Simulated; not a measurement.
A set of 12 reactions (isomerisation), with CCSD(T)/CBS values in kJ/mol:

```csv
reaction,ΔE
`[SiH3]B([SiH3])[SiH3]` → `[SiH3]B[SiH2][SiH3]`,-13.1
`C=C[NH][GeH2][F]` → `C[N](C)[Ge][F]`,-60.7
`CSC[SiH2]O` → `C[SiH](O)CS`,-53.1
`CN(C)C=O` → `NCC1CO1`,132.3
`N=C(O)[SiH2][SeH]` → `N[SiH]1OC[Se]1`,-202.4
`FC(F)C(F)C(F)(F)F` → `FC(F)C(F)(F)C(F)F`,23.5
`C1=C[SiH2]C1` → `C[SiH]1C=C1`,42.1
`COC=C=N` → `CC1=C(O)N1`,99.7
`C[SiH2][AlH][F]` → `F[CH2][AlH][SiH3]`,303.6
`O=C1SC1O` → `S=C1OCO1`,4.1
`[CH3][Al]1[CH2][CH2]1` → `C[CH]1[CH2][AlH]1`,49.0
`CCCCC(=O)O` → `CC(=O)OC(C)C`,18.8
```

Computed with an electronic-structure code on PBE0-D4/def2-TZVP structures; ΔE is electronic, products minus reactants. CCSD(T)/CBS is the MP2 limit (def2-TZVPP, def2-QZVPP) plus CCSD(T) − MP2 in def2-TZVPP, frozen cores. Functionals use def2-TZVPP. B3LYP here is the variant with VWN-RPA as its local correlation; programs differ in this. For Ge, Se outer-core shells are correlated without core-valence functions, which leaves a few kJ/mol of doubt a bond. Scalar relativity is left out up to krypton. One conformer a species, not always the lowest.

Task: Give the mean, mean absolute and largest difference (level minus CCSD(T)/CBS, kJ/mol) for: PBE-D4, r2SCAN-D4, PBE0-D4, B3LYP-D4, ωB97M-V, B2PLYP, PBE, PBE0, SCS-MP2/def2-TZVPP, MP2/def2-QZVPP, SCS-MP2/def2-QZVPP, HF/CBS(def2), MP2/CBS(def2), CCSD/CBS(def2). (An estimate is asked.)

Result: The calculation gave: 
| level | mean | mean absolute | largest |
| --- | --- | --- | --- |
| PBE-D4 | 0.5 | 8.3 | 24.6 |
| r2SCAN-D4 | 1.6 | 5.5 | 12.5 |
| PBE0-D4 | -0.6 | 3.6 | -13.6 |
| B3LYP-D4 | 2.6 | 8.2 | 21.5 |
| ωB97M-V | -1.0 | 3.8 | -9.5 |
| B2PLYP | 2.7 | 4.7 | 16.0 |
| PBE | 0.8 | 8.3 | 26.2 |
| PBE0 | -0.4 | 3.6 | -14.0 |
| SCS-MP2/def2-TZVPP | 1.6 | 2.8 | 11.8 |
| MP2/def2-QZVPP | 0.2 | 5.0 | -14.3 |
| SCS-MP2/def2-QZVPP | 1.0 | 2.5 | 7.3 |
| HF/CBS(def2) | 5.5 | 12.8 | 36.3 |
| MP2/CBS(def2) | -0.4 | 5.4 | -16.7 |
| CCSD/CBS(def2) | -0.2 | 1.7 | -5.6 |

The largest T1 diagnostic in the set is 0.018, for `O=C1SC1O` (customary mark 0.02).

CCSD(T)/CBS is a level of theory with its own doubt, and the functionals carry their triple-zeta basis error, so these figures describe this set and don't rank the functionals.

Wall-clock times of runs on species here (7 to 17 atoms): PBE-D4/def2-TZVPP single point (24 runs), 1 to 8.5 s each on 2 to 4 threads, plus one NVIDIA H100 GPU for 4 of the runs; r2SCAN-D4/def2-TZVPP single point (24 runs), 1.6 to 7.5 s each on 2 to 4 threads, plus one NVIDIA H100 GPU for 4 of the runs; MP2/def2-QZVPP single point (24 runs), 3.8 to 37 s each on 2 to 4 threads, plus one NVIDIA H100 GPU for 4 of the runs; PBE0-D4/def2-TZVP vibrational analysis (16 runs), 29 s to 3.5 min each on 2 to 4 threads, plus one NVIDIA H100 GPU for 2 of the runs. They ran on various AMD EPYC, Arm Neoverse and Intel Xeon processors (where recorded). Some hosts and some GPUs were shared with other jobs. The program was a development build.
